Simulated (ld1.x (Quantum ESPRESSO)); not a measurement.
## F (Z = 9) PAW: all-electron and pseudo phase curves

| Item | Value |
| --- | --- |
| Element | fluorine (F) |
| Generator | ld1.x (Quantum ESPRESSO) 7.5 |
| Type | PAW |
| Functional | PBE |
| Relativity | scalar-relativistic |
| Frozen core | [He] |
| Valence charge | 7 |
| Reference configuration | 2s2 2p4 (charge +1) |
| Partial waves | 2s (bound): rcut 0.55, rcutus 0.65 bohr; 2s channel at 0.2 Ry: rcut 0.55, rcutus 0.65 bohr; 2p (bound): rcut 1.70, rcutus 1.85 bohr; 2p channel at -1.55 Ry: rcut 1.70, rcutus 1.85 bohr; 3d channel at 0.1 Ry: rcut 1.85, rcutus 2.00 bohr; 3d channel at 2.8 Ry: rcut 1.85, rcutus 2.00 bohr |
| Local potential | all-electron potential smoothed inside 0.55 bohr (lloc = -1) |
| Core correction | Bessel-smoothed model core inside 0.35 bohr |
| Augmentation charge | GAUSS, radius 0.55 bohr |

The phase is arctan(r·u′/u) with u = r·R(r), unwrapped; energies in Ry, scanned from -5 to 5 Ry. A pole is an energy at which the radial function vanishes at the test radius. The pseudo phase is shifted by a multiple of π to meet the all-electron one at the reference energy, and phase errors are pseudo minus all-electron; the curves can meet again beyond the range given. Levels narrower than the energy grid can be missing from the lists of poles.

**Question.** For each channel, where are the poles, and over which energies does the pseudopotential scatter like the atom?

**Answer.**

```tsv
channel	radius (bohr)	reference energy (Ry)	poles, all-electron	poles, pseudo	unbroken range about the reference energy with phases within 0.05 rad	phase error 1 Ry above the reference energy (rad)
s	2.19	-3.48	-3.34, 4.42	-3.34, 4.42	the whole range	+0.000
p	2.19	-2.08	-1.88, 4.64	-1.88, -0.30	below -0.5	-0.001
d	2.19	0.10	3.58	3.55, 4.24	below 4.0	-0.001
```

Phases in the s channel:

```csv
E (Ry),all-electron,pseudo
-5.00,1.311,1.311
-4.48,1.269,1.269
-3.96,1.145,1.144
-3.44,-1.412,-1.413
-2.92,-1.752,-1.752
-2.40,-1.827,-1.827
-1.88,-1.888,-1.888
-1.36,-1.961,-1.961
-0.84,-2.067,-2.067
-0.32,-2.253,-2.253
0.20,-2.643,-2.643
0.72,-3.387,-3.387
1.24,-4.024,-4.024
1.76,-4.326,-4.326
2.28,-4.477,-4.477
2.80,-4.567,-4.567
3.32,-4.627,-4.627
3.84,-4.672,-4.672
4.36,-4.708,-4.708
4.88,-4.740,-4.740
```

Run time: the run behind this needed 0.95 s of wall time on one thread (processor not recorded).
